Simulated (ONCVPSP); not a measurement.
# niobium: excitation energies, all-electron against ONCV

- Element: niobium (Nb)
- Generator: ONCVPSP 4.0.1
- Type: optimised norm-conserving Vanderbilt (ONCV)
- Functional: PBE
- Relativity: fully relativistic
- Frozen core: [Ar] 3d10
- Valence charge: 13
- Reference configuration: 4s2 4p6 4d4 5s1
- Partial waves: 4s+5s: rc 1.60 bohr, ncon 3, nbas 7, qcut 7 1/bohr, 2 projectors; 4p: rc 1.80 bohr, ncon 4, nbas 8, qcut 7.3 1/bohr, 2 projectors, debl 3.7 Ha; 4d: rc 2.85 bohr, ncon 4, nbas 8, qcut 6.5 1/bohr, 3 projectors, debl 1.7 Ha
- Local potential: polynomial inside 1.15 bohr (lpopt 5, dvloc0 0 Ha)
- Core correction: Teter function, fcfact 3, rcfact 1.35

Open shells are filled in proportion to 2j + 1.

Energies are relative to the spin-unpolarised reference configuration 4s2 4p6 4d4 5s1; without spin polarisation the order of configurations can differ from experiment. Not all tests gave a result: 1 of 4 tests not solved or not reliable.

```json
{"valence configuration": "4s2 4p6 4d4 5s0", "charge": "+1", "ΔE all-electron (eV)": "6.638", "error AE − PS (meV)": "+1.0"}
{"valence configuration": "4s2 4p6 4d3 5s0", "charge": "+2", "ΔE all-electron (eV)": "20.677", "error AE − PS (meV)": "+2.3"}
{"valence configuration": "4s2 4p6 4d3 5s1 5p1", "charge": "0", "ΔE all-electron (eV)": "2.788", "error AE − PS (meV)": "+9.1"}
```

Levels in the configuration 4s2 4p6 4d3 5s1 5p1:

```json
{"level": "4s j=1/2", "all-electron (eV)": "-62.102", "pseudo (eV)": "-62.043"}
{"level": "4p j=3/2", "all-electron (eV)": "-37.427", "pseudo (eV)": "-37.390"}
{"level": "4p j=1/2", "all-electron (eV)": "-39.554", "pseudo (eV)": "-39.513"}
{"level": "4d j=5/2", "all-electron (eV)": "-5.721", "pseudo (eV)": "-5.701"}
{"level": "4d j=3/2", "all-electron (eV)": "-5.902", "pseudo (eV)": "-5.880"}
{"level": "5s j=1/2", "all-electron (eV)": "-5.465", "pseudo (eV)": "-5.467"}
{"level": "5p j=3/2", "all-electron (eV)": "-2.036", "pseudo (eV)": "-2.038"}
{"level": "5p j=1/2", "all-electron (eV)": "-2.160", "pseudo (eV)": "-2.162"}
```

Cost: the ONCVPSP run behind this took 6.2 s (wall time) on one thread (processor not recorded).
